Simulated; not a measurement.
Several settings on one geometry of cis-[Fe(NCS)2(en)2]+ (C₆H₁₆FeN₆S₂⁺) (that of the charge 1 sextet, r2SCAN-D4/def2-SVP). The program on 2 threads of AMD EPYC 7R13 on a shared host and a share (18 GiB) of an NVIDIA H100 80GB HBM3; times are rough.

```xyz
31

Fe    0.433   -0.004    0.434
N     0.180   -0.100    2.333
C     0.071   -0.209    3.527
S    -0.085   -0.346    5.098
N     2.333    0.077    0.187
C     3.530    0.175    0.087
S     5.103    0.298   -0.057
N    -1.845    0.250    0.341
C    -2.130    1.632    0.782
C    -1.202    2.590    0.055
N     0.192    2.186    0.311
H    -2.319    0.066   -0.547
H    -2.240   -0.410    1.015
H    -3.182    1.919    0.620
H    -1.938    1.680    1.866
H    -1.379    2.539   -1.033
H    -1.406    3.629    0.365
H     0.482    2.472    1.252
H     0.845    2.644   -0.329
N     0.291   -2.190    0.173
C     0.035   -2.579   -1.225
C     0.774   -1.620   -2.143
N     0.344   -0.236   -1.847
H     1.228   -2.487    0.462
H    -0.355   -2.648    0.819
H     0.336   -3.619   -1.438
H    -1.052   -2.516   -1.405
H     1.857   -1.679   -1.948
H     0.612   -1.896   -3.198
H    -0.541   -0.040   -2.322
H     1.025    0.421   -2.234
```

Totals from different functionals, basis sets or treatments of relativity can't be compared as stabilities.

The spins typed aren't always the lowest for that charge.

(1) Give the basis size and estimate the energy, ⟨S²⟩ and time of these runs.

| run | method | charge | state | further keys |
| --- | --- | --- | --- | --- |
| 1 | ROKS LDA (SPW92)/def2-TZVP | 1 | sextet | fitting: {mean_field: def2-universal-jkfit}; final_grid: {core_spheres: 8, valence_spheres: 7, degree: 23}; scf: {omitted_lower_state_checks: [starts]}; forces asked |
| 2 | RKS ωB97/def2-SVPD | 2 | singlet | fitting: {mean_field: def2-universal-jkfit}; scf: {lower_state_search: full}; forces asked |
| 3 | UKS ωB97X-V/def2-mTZVPP | 1 | sextet | fitting: {mean_field: def2-universal-jkfit}; scf: {omitted_lower_state_checks: [starts]}; forces asked |

Results:

(1) 
```
run  functions  energy (Eh)  ⟨S²⟩  wall time
  1        587   -2617.0289     –       11 s
  2        456   -2625.4734     –       37 s
  3        425   -2626.5528  8.77       16 s
```

This restricted singlet of an open-shell metal wasn't tested against broken symmetry or higher spin.
